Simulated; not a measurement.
Question: These are the eigenvalues of the occupied orbitals of an atom or ion with whole-number occupations (Ry). All-electron calculation, Dirac Kohn-Sham, PBE, spin-unpolarised, spherical densities, finite nucleus; Fermi nuclear charge, rms radius of each element as measured or else 0.836 A^(1/3) + 0.57 fm. Program: a radial shooting solver on a logarithmic mesh with Libxc functionals.

orbital  eigenvalue
1s1/2     -11548.37
2s1/2     -2265.780
2p1/2     -2198.944
2p3/2     -1670.372
3s1/2     -593.6199
3p1/2     -561.9015
3p3/2     -436.2897
3d3/2     -386.5320
3d5/2     -363.1980
4s1/2     -161.8516
4p1/2     -146.7963
4p3/2     -112.1037
4d3/2     -88.46890
4d5/2     -82.46583
4f5/2     -51.33149
4f7/2     -49.62582
5s1/2     -38.43859
5p1/2     -32.03788
5p3/2     -22.74580
5d3/2     -13.39964
5d5/2     -12.04267
6s1/2      -5.83121
6p1/2      -3.83583
6p3/2      -2.32683
5f5/2      -1.58562
5f7/2      -1.36616
7s1/2      -0.53521
6d3/2      -0.34126
6d5/2      -0.26536
7p1/2      -0.22430
7p3/2      -0.12875

Which element is it, and in what charge state? The configuration may be excited. Open shells, if any, are shared by 2j + 1.

Answer: Z = 104, rutherfordium, charge 0: Rf in [Rn] 5f14 6d1 7s2 7p1. The list shows which subshells hold electrons but not how many an open one holds; the 1s level, -5774.2 hartree, gives Z - s = 107.5 by -(Z - s)^2/2, which with screening and relativity narrows Z to a few neighbours, and the depths of the outer levels then fix element, charge and occupations together.

The run behind this took 0.3 s of wall time on one thread (processor not recorded).
